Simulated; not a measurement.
The numbers below are computed, except where a source is named.
Neutral fermium inside a hard spherical wall (all orbitals vanish at R), configuration held at [Rn] 5f12 7s2 and not refilled when levels cross. Level of theory: scalar-relativistic Kohn-Sham, PBEsol, spin-polarised, spherical densities, finite nucleus; open shells are filled with parallel spins first (spin-orbit coupling, left out, can overturn this in heavy ions); Fermi nuclear charge, rms radius 5.89 fm (estimated from 0.836 A^(1/3) + 0.57 fm) (a radial shooting solver on a logarithmic mesh with Libxc functionals). Eigenvalues in eV for spin up, with the zero of energy where the potential of the charges vanishes at infinity; a dash marks a level that is unbound or too diffuse for the functional's potential to be trusted. A positive occupied level is held by the wall or, in an anion where self-interaction has pushed it up, behind a barrier. The pressure on the wall is -dE/dV.

R (bohr)  E (hartree)  kinetic (hartree)    e(6s)    e(6p)   e(5f)   e(7s)  e(7p, empty)  e(6d, empty)  pressure (GPa)
free      -34684.7405          42371.541  -60.369  -25.328  -5.559  -4.104             -        -0.582               0
12        -34684.7403          42371.543  -60.350  -25.309  -5.540  -4.089        -0.677        -0.537         0.00331
10        -34684.7390          42371.557  -60.264  -25.224  -5.455  -4.019        -0.405        -0.420          0.0367
8         -34684.7290          42371.635  -59.888  -24.854  -5.085  -3.668         0.505         0.024           0.415
7         -34684.7097          42371.756  -59.413  -24.391  -4.618  -3.147         1.648         0.579            1.45
6         -34684.6572          42372.036  -58.546  -23.559  -3.761  -1.991         3.960         1.640            5.45
5         -34684.5051          42372.752  -56.925  -22.044  -2.134   0.768         9.032         3.778            23.9
4         -34683.9805          42375.116  -53.366  -18.771   1.573   8.502        21.874         8.826             143
2.5       -34676.5012          42406.458  -29.430    7.295  28.613  80.052        118.60        48.026            6070
2         -34660.6966          42465.728    3.360   48.937  62.790  188.90        249.90        106.73           32800
1.5       -34596.0466          42690.330   116.34   194.92  154.55  516.41        623.21        293.27          271000

Run times: 11 timed runs behind this needed 0.29 to 0.38 s of wall time each (median 0.34 s), on one thread (processor not recorded).
